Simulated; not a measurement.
Rf2+, 102 electrons, occupied as [Rn] 5f14 7s2. Calculated with a radial shooting solver on a logarithmic mesh with Libxc functionals: scalar-relativistic Kohn-Sham, r2SCAN, spin-polarised, spherical densities, finite nucleus; meta-GGA in the generalised Kohn-Sham scheme; Fermi nuclear charge, rms radius 5.95 fm (estimated from 0.836 A^(1/3) + 0.57 fm).

Local quantities along the radius. ELF = 1/(1 + alpha^2) is the electron localisation function; alpha = (tau - tau_W)/tau_unif compares the Pauli kinetic energy density with that of the uniform gas (summed over spins); -r V(r) is the screened charge that the Kohn-Sham potential of spin up presents (atomic units); r v_xc is r times the local exchange-correlation potential of spin up (hartree bohr, multiplicative part alone). tau is taken from the large components.

r (bohr)    ELF    alpha  -r V(r)   r v_xc
0.001055  1.000  0.01981    103.2  -0.2219
0.001442  0.999  0.02522    102.9  -0.2631
0.00197   0.999  0.03391    102.5  -0.3129
0.002691  0.998  0.04896    101.9  -0.3711
0.003677  0.994  0.07744    101.2  -0.4369
0.005023  0.982   0.1373    100.2  -0.5100
0.006862  0.929   0.2763    98.88  -0.5904
0.009374  0.730   0.6079    97.16  -0.6173
0.01281   0.413    1.191    94.87  -0.5498
0.0175    0.353    1.354    92.16  -0.6915
0.0239    0.584   0.8438    88.75  -0.8707
0.03265   0.749   0.5786    84.50   -1.037
0.04461   0.619   0.7848    79.26   -1.073
0.06095   0.351    1.361    72.97  -0.9869
0.08326   0.555   0.8949    66.07   -1.350
0.1137    0.684   0.6790    58.17   -1.536
0.1554    0.354    1.350    49.39   -1.291
0.2123    0.552   0.9008    40.80   -1.694
0.29      0.687   0.6751    32.28   -1.812
0.3962    0.305    1.510    24.39   -1.406
0.5413    0.568   0.8719    17.81   -1.712
0.7395    0.585   0.8428    12.02   -1.698
1.01      0.473    1.056    7.865   -1.529
1.38      0.500    1.000    5.347   -1.373
1.886     0.295    1.546    3.775  -0.9610
2.576     0.226    1.851    3.175  -0.8894
3.519     0.754   0.5706    2.838  -0.7759
4.808     0.961   0.2026    2.379  -0.3729
6.568     0.977   0.1532    1.152   0.8480

On this mesh the ELF has minima near r = 0.015, 0.061, 0.16, 0.40, 1.0, 2.2 bohr, which separate the shells, and maxima near 0.033 (0.75), 0.11 (0.68), 0.25 (0.69), 0.63 (0.64), 1.4 (0.50).

Cost: the calculation behind this took 0.44 s on one thread (processor not recorded).
